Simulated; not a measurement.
Values are calculated unless marked as measured or tabulated.
All-electron atom: the dubnium ion Db9+ in [Rn] 5f10. Level of theory: scalar-relativistic Kohn-Sham, PBE, spin-polarised, spherical densities, point nucleus; open shells are filled with parallel spins first (spin-orbit coupling, left out, can overturn this in heavy ions) (a radial shooting solver on a logarithmic mesh with Libxc functionals).

Radial electron density D(r) = 4 pi r^2 rho(r):

r (bohr),D(r) (e/bohr),spin D(r)
0.001999,92.48,-0.0000967
0.00229,103.3,-0.000106
0.002645,114.9,-0.000115
0.003055,126.4,-0.000124
0.003528,137.1,-0.000131
0.004074,146.5,-0.000136
0.004705,153.9,-0.000141
0.005434,158.6,-0.000146
0.006225,160.3,-0.000152
0.00719,158.8,-0.000165
0.008303,154.4,-0.000190
0.009589,148.1,-0.000235
0.01107,141.6,-0.000311
0.01279,137.1,-0.000428
0.01477,137.1,-0.000595
0.01692,143.0,-0.000801
0.01954,156.1,-0.00106
0.02257,174.6,-0.00133
0.02607,194.5,-0.00152
0.0301,210.0,-0.00145
0.03477,215.5,-0.000681
0.04015,208.8,0.00182
0.046,193.9,0.00783
0.05312,177.4,0.0226
0.06135,170.3,0.0547
0.07085,178.4,0.119
0.08183,196.9,0.238
0.0945,211.4,0.437
0.1091,207.3,0.733
0.125,184.7,1.09
0.1444,155.0,1.51
0.1668,139.8,1.83
0.1926,146.3,1.90
0.2224,159.9,1.59
0.2569,157.4,0.941
0.2967,130.7,0.247
0.3399,96.26,-0.0244
0.3925,69.76,0.503
0.4533,60.90,1.95
0.5236,60.85,3.88
0.6046,57.74,5.52
0.6983,48.48,6.19
0.8064,37.26,5.71
0.9239,28.32,4.50
1.067,20.93,2.96
1.232,14.52,1.61
1.423,8.774,0.707
1.644,4.353,0.238
1.898,1.701,0.0568
2.192,0.5051,0.00764
2.511,0.1194,-0.0000453
2.9,0.01802,-0.000284
3.35,0.001772,-0.0000544
3.869,0.0001069,-0.00000489

D(r) has 5 maxima, at r = 0.00628, 0.0345, 0.0992, 0.235, 0.519 bohr, and minima at 0.0137, 0.0614, 0.171, 0.476 bohr, inside which lie 1.79, 10.65, 30.27, 63.68 electrons.

Time and hardware: the run behind this needed 0.35 s (wall time) on one thread (processor not recorded).
